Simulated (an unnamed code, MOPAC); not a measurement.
Si6Ge8H20 nanodot, form with Ge on one chosen set of sites, neutral singlet in the gas phase. 

Z-matrix (Å, degrees):
```
Si
H 1 1.5121
Si 1 2.3543 2 108.67
H 3 1.5119 1 108.94 2 61.91
Si 1 2.3553 2 109.69 3 121.16
H 5 1.5092 1 109.58 2 58.77
H 5 1.5092 6 108.20 1 120.09
Ge 3 2.4006 4 110.01 1 119.97
H 8 1.5567 3 110.24 4 59.60
H 8 1.5569 9 108.00 3 120.56
Ge 3 2.4011 4 109.00 1 -119.69
H 11 1.5606 3 109.17 4 -62.04
Ge 5 2.4014 6 109.56 7 119.23
H 13 1.5601 5 109.60 6 -59.13
Ge 1 2.4045 2 108.29 3 -119.59
H 15 1.5604 1 108.36 2 -62.09
Si 15 2.3998 16 110.22 1 -120.66
H 17 1.5084 15 109.99 16 58.96
H 17 1.5085 18 108.31 15 119.85
Ge 17 2.3990 18 109.75 19 120.34
H 20 1.5599 17 109.77 18 -58.65
Si 20 2.3998 21 109.57 17 120.90
H 22 1.5087 20 109.60 21 59.77
H 22 1.5088 23 108.25 20 119.93
Ge 22 2.4003 23 109.67 24 120.05
H 25 1.5604 22 110.35 23 -60.03
Si 25 2.4008 26 109.31 22 121.05
H 27 1.5116 25 109.05 26 -62.73
Ge 27 2.3988 28 110.25 15 120.11
H 29 1.5569 27 110.19 28 -57.64
H 29 1.5569 30 107.98 27 -120.76
Ge 13 2.4477 14 109.78 5 119.78
H 32 1.5567 13 110.28 14 60.25
H 32 1.5569 33 108.13 11 -120.30
```
Charge 0, multiplicity 1.

All levels are single points at this geometry (PBE-D3(BJ)/def2-SVP); Pople sets use spherical d functions. Orbital energies aren't observables, and empty levels follow the basis.

| level | HOMO (eV) | LUMO (eV) | gap (eV) | dipole (D) | vertical IE, Delta-SCF (eV) |
|---|---|---|---|---|---|
| PBE-D3(BJ)/def2-SVP in the unnamed code | -6.19 | -1.68 | 4.51 | 0.09 | 7.81 |
| PBE0-D3(BJ)/def2-SVP in the unnamed code | -7.17 | -1.00 | 6.17 | 0.09 | 8.30 |
| AM1 in MOPAC | -9.43 | -1.81 | 7.63 | 1.24 | – |
| PM3 in MOPAC | -9.69 | -3.69 | 6.00 | 1.45 | – |
| PM6 in MOPAC | -8.38 | -1.23 | 7.16 | 0.22 | – |
| PM7 in MOPAC | -9.54 | -3.18 | 6.36 | 0.46 | – |

The unnamed code is a quantum-chemistry and plane-wave program.
